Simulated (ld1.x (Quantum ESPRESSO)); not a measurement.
# B (Z = 5): PAW pseudisation with LDA (PZ), scalar-relativistic reference atom.

The input file (ld1.x (Quantum ESPRESSO) 7.5):

```
&input
   title='B', zed=5., rel=1, dft='PZ', iswitch=3,
   config='[He] 2s2 2p0',
   nld=2, rlderiv=3.70, eminld=-3.0, emaxld=5.0, deld=0.02
 /
 &inputp
   pseudotype=3, lpaw=.true., tm=.true., lloc=-1, rcloc=1.70,
   nlcc=.true., new_core_ps=.true.,
   which_augfun='BESSEL', rmatch_augfun=0.85,
   file_pseudopw='B.UPF', file_wfcaegen='ae.wfc', file_wfcncgen='nc.wfc', file_beta='beta', file_chi='chi', file_wfcusgen='us.wfc'
 /
4
2S  1  0   2.00   0.00  0.80  1.05  0.0
2S  1  0   0.00  -0.75  0.80  1.05  0.0
2P  2  1   0.00   0.00  2.45  3.40  0.0
2P  2  1   0.00  -0.45  2.45  3.40  0.0
 &test
   configts(1)='2s2 2p0'
 /
```

Command:

```bash
ld1.x < B.in > B.out
```

Resulting log (shortened: banner, matrices, multipoles, cross overlaps and the repeated all-electron block are left out):

```
Program LD1 v.7.5
     --------------------------- All-electron run ----------------------------

     B
     scalar relativistic calculation

     atomic number is  5.00
     dft =PZ   lsd =0 sic =0 latt =0  beta=0.20 tr2=1.0E-14
     Exchange-correlation= PZ
                           (   1   1   0   0   0   0   0)
     mesh =1059 r(mesh) = 101.04461 a.u. xmin = -7.00 dx = 0.01250
     1 Ry =  13.60569312 eV, c = 137.03599908

     n l     nl                  e(Ry)          e(Ha)          e(eV)
     1 0     1S 1( 2.00)       -14.0911        -7.0455      -191.7191
     2 0     2S 1( 2.00)        -1.4271        -0.7136       -19.4173
     2 1     2P 1( 0.00)        -0.9893        -0.4947       -13.4607

     final scf error:  2.3E-17 reached in  16 iterations

     Etot =     -48.089125 Ry,     -24.044563 Ha,    -654.285884 eV

     Ekin =      47.796638 Ry,      23.898319 Ha,     650.306392 eV
     Encl =    -108.479160 Ry,     -54.239580 Ha,   -1475.934167 eV
     Eh   =      19.122224 Ry,       9.561112 Ha,     260.171118 eV
     Exc  =      -6.528828 Ry,      -3.264414 Ha,     -88.829227 eV

     normalization and overlap integrals

     s(1S/1S) =  1.000000  <r> =   0.3319  <r2> =    0.1496  r(max) =   0.2129
     s(2S/2S) =  1.000000  <r> =   1.7874  <r2> =    3.7880  r(max) =   1.4413
     s(2P/2P) =  1.000000  <r> =   1.8323  <r2> =    4.1594  r(max) =   1.3883

     ------------------------ End of All-electron run ------------------------

     --------------------- Generating PAW atomic setup --------------------

      Generating local potential from pseudized AE potential:
      Matching radius rcloc =   1.7000

      Local pseudo, rcloc= 1.717 Estimated cut-off energy=     7.77 Ry

      Computing core charge for nlcc:

       r > 0.72 : true rho core
      Core charge pseudized with two Bessel functions
      Integrated core pseudo-charge :   0.93
      Wfc-us  2S rcutus= 1.041  Estimated cut-off energy=    37.59 Ry
      Wfc-us  2S rcutus= 1.041  Estimated cut-off energy=    38.41 Ry
      Wfc-us  2P rcutus= 3.372  Estimated cut-off energy=     7.36 Ry
      Wfc-us  2P rcutus= 3.372  Estimated cut-off energy=    13.97 Ry

     Required augmentation: BESSEL   radius:    0.850000
     Suggested rho cutoff for augmentation:  74.95 Ry

     Estimated PAW energy =   -9.812858 Ryd

     ------------------- End of pseudopotential generation -------------------

     Computing logarithmic derivative in   3.70370
     Computing logarithmic derivative in   3.70370
     Computing the partial wave expansion
     R is outside the sphere for l=    0 j= 0.00
     R is outside the sphere for l=    0 j= 0.00
     R is outside the sphere for l=    1 j= 0.00
     R is outside the sphere for l=    1 j= 0.00

     ---------------------- Testing the pseudopotential ----------------------

     B
     scalar relativistic calculation

     atomic number is  5.00   valence charge is  3.00
     dft = SLA  PZ   NOGX NOGC   lsd =0 sic =0 latt =0  beta=0.20 tr2=1.0E-14
     mesh =1059 r(mesh) = 101.04461 xmin = -7.00 dx = 0.01250

     n l     nl             e AE (Ry)        e PS (Ry)    De AE-PS (Ry)
     1 0     2S   1( 2.00)       -1.42714       -1.42715        0.00000
     2 1     2P   1( 0.00)       -0.98934       -0.98934        0.00000

     eps = 5.2E-16  iter =  3

     Etot =     -48.089125 Ry,     -24.044563 Ha,    -654.285884 eV
     Etotps =    -9.812866 Ry,      -4.906433 Ha,    -133.510846 eV

     Ekin =       5.071369 Ry,       2.535685 Ha,      68.999495 eV
     Encl =     -10.382684 Ry,      -5.191342 Ha,    -141.263619 eV
     Ehrt =       2.027276 Ry,       1.013638 Ha,      27.582490 eV
     Ecxc =      -6.528827 Ry,      -3.264413 Ha,     -88.829212 eV
     (Ecc =      -1.339390 Ry,      -0.669695 Ha,     -18.223333 eV)

     ---------------------- End of pseudopotential test ----------------------
```

The ghost test of this file was not conclusive. Its overlap operator is not positive definite in a basis up to 400 Ry (lowest eigenvalue p -0.57), so the file is unfit for use: the generalised eigenproblem breaks down once the basis is large enough, and its test numbers describe a broken file.

Generation and configuration tests took about 0.8 s on one core of a shared server CPU.
